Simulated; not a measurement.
The numbers below are computed, except where a source is named.
All-electron atom: Md LVII in [Kr] 4d9.

Code: a radial shooting solver on a logarithmic mesh with Libxc functionals. Model: scalar-relativistic Kohn-Sham, PBEsol, spin-polarised, spherical densities, finite nucleus; open shells are filled with parallel spins first (spin-orbit coupling, left out, can overturn this in heavy ions); Fermi nuclear charge, rms radius 5.89 fm (estimated from 0.836 A^(1/3) + 0.57 fm).

Energy parts (Ry):
part                        energy
total                  -66552.4501
kinetic                 82775.2082
electron-nucleus      -161663.8323
Hartree                 13191.5278
exchange-correlation     -855.3538

Orbitals (lengths in bohr, moments of r in powers of bohr; r(90%) holds 90 % of the orbital's charge):
orbital  occ.  eigenvalue (Ry)  r(90%)       <r^4>
1s up       1        -10961.11  0.0221   1.172e-07
1s down     1        -10961.10  0.0221   1.172e-07
2s up       1        -2302.654  0.0778  0.00001525
2s down     1        -2302.538  0.0777  0.00001525
2p up       3        -1886.121  0.0779  0.00001545
2p down     3        -1886.017  0.0779  0.00001545
3s up       1        -755.7516   0.187   0.0005179
3s down     1        -755.6855   0.187   0.0005178
3p up       3        -641.7273   0.199   0.0006577
3p down     3        -641.6557   0.199   0.0006573
3d up       5        -558.3771   0.187   0.0005053
3d down     5        -558.2743   0.187   0.0005051
4s up       1        -338.2176   0.367    0.007970
4s down     1        -337.9694   0.368    0.007972
4p up       3        -297.5618   0.395     0.01060
4p down     3        -297.3195   0.395     0.01061
4d up       5        -264.6482   0.403     0.01117
4d down     4        -264.4032   0.403     0.01118

The highest occupied level is 4d down at -3597.4 eV. The density falls to 0.001 e/bohr^3 at r = 0.80 bohr. Spin moment in Bohr magnetons: 1.

Cost: the run behind this took 0.21 s on one thread (processor not recorded).
